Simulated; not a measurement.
Results of a calculation; reference values are marked as such.
The dubnium ion Db+, 104 electrons, occupied as [Rn] 5f14 6d2 7s1.5 7d0.5 (fractional occupations, a model configuration).

Level of theory: scalar-relativistic Kohn-Sham, BLYP, spin-unpolarised, spherical densities, point nucleus (a radial shooting solver on a logarithmic mesh with Libxc functionals).

Energy parts (eV):
| part | energy |
|---|---|
| total | -1075413.67 |
| kinetic | 1366900.19 |
| electron-nucleus | -2815300.13 |
| Hartree | 389460.33 |
| exchange-correlation | -16474.05 |

Orbitals (lengths in bohr, moments of r in powers of bohr; r(90%) holds 90 % of the orbital's charge):
orbital  occ.  eigenvalue (eV)  r(90%)       <r^4>
1s          2        -162400.2  0.0207   9.178e-08
2s          2        -32060.72  0.0727  0.00001169
2p          6        -25012.43  0.0743  0.00001275
3s          2        -8431.711   0.177   0.0004134
3p          6        -6534.194   0.192   0.0005656
3d         10        -5243.769   0.181   0.0004478
4s          2        -2319.800   0.367    0.007869
4p          6        -1705.237   0.409     0.01205
4d         10        -1213.481   0.431     0.01470
4f         14        -732.5520   0.428     0.01414
5s          2        -564.5375   0.724      0.1215
5p          6        -364.6374   0.836      0.2152
5d         10        -191.8537   0.977      0.3973
6s          2         -95.2024    1.57       2.668
6p          6         -47.5467    2.03       7.411
5f         14         -34.1609    1.40       1.780
7s        1.5         -15.0038    4.10       121.7
6d          2         -12.4275    3.44       60.35
7d        0.5          -3.0827    10.7        5595

The highest occupied level is 7d at -3.083 eV. Summed over all electrons, <r^2> = 96.79 bohr^2, which gives a Langevin (diamagnetic) susceptibility term of -76.7 x 10^-6 cm^3/mol. The density falls to 0.001 e/bohr^3 at r = 4.45 bohr.

Timing: the run behind this took 0.31 s (wall time) on one thread of Arm Neoverse N1. The host was shared with other jobs.
